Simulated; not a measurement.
Total energies of Mn(dadMe)Br2 (C₄H₈Br₂MnN₂) from the program at r2SCAN-D4/def2-TZVP, gas phase (1 Eh = 27.2114 eV = 2625.5 kJ/mol). The reference geometry is relaxed at PBE-D4/def2-SVP.

```json
{"state": "charge 0 sextet", "geometry": "reference", "energy (Eh)": "-6566.12479"}
{"state": "charge 1 quintet", "geometry": "reference", "energy (Eh)": "-6565.83836"}
{"state": "free Mn atom (sextet)", "geometry": "–", "energy (Eh)": "-1150.94682"}
{"state": "free N atom (quartet)", "geometry": "–", "energy (Eh)": "-54.58101"}
{"state": "free C atom (triplet)", "geometry": "–", "energy (Eh)": "-37.83292"}
{"state": "free H atom (doublet)", "geometry": "–", "energy (Eh)": "-0.49993"}
{"state": "free Br atom (doublet)", "geometry": "–", "energy (Eh)": "-2574.09258"}
```

Other spin states of the ions weren't run at this level and may lie lower.

(1) Work out the vertical ionisation energy to the quintet.

(2) What is the binding energy per atom against free atoms?

(1) E(charge 1 quintet) − E(charge 0 sextet) = -6565.83836 − (-6566.12479) = 0.28643 Eh = 7.79 eV. For comparison, −ε of the highest occupied level of the spin that leaves is 5.43 eV at this level, 2.36 eV less.

(2) Atoms: 1 × (-1150.94682) + 2 × (-54.58101) + 4 × (-37.83292) + 8 × (-0.49993) + 2 × (-2574.09258) = -6563.62512 Eh. Binding: -6563.62512 − (-6566.12479) = 2.49967 Eh = 68.02 eV, or 4.00 eV for each of 17 atoms (no zero-point energy, no counterpoise term).

At r2SCAN-D4/def2-TZVP the charge 1 quintet is spin-contaminated (final ⟨S²⟩ up to 6.27, 6.00 for a pure state).  The quartet lies 0.24 eV above the sextet at this level but is left out (at the level of its geometry, ⟨S²⟩ 4.24, where a pure state has 3.75).

Cost: of two timed runs behind this (r2SCAN-D4/def2-TZVP single point; inputs of 17 atoms), the shorter needed 47 s of wall time and the longer 65 s, on 4 threads of Arm Neoverse V2. Launch command: `dft run in.yaml --threads 4 --pin off --events-out ev --progress --plain --max-ram 9574MiB`. The hosts were shared, and the program was a development build.
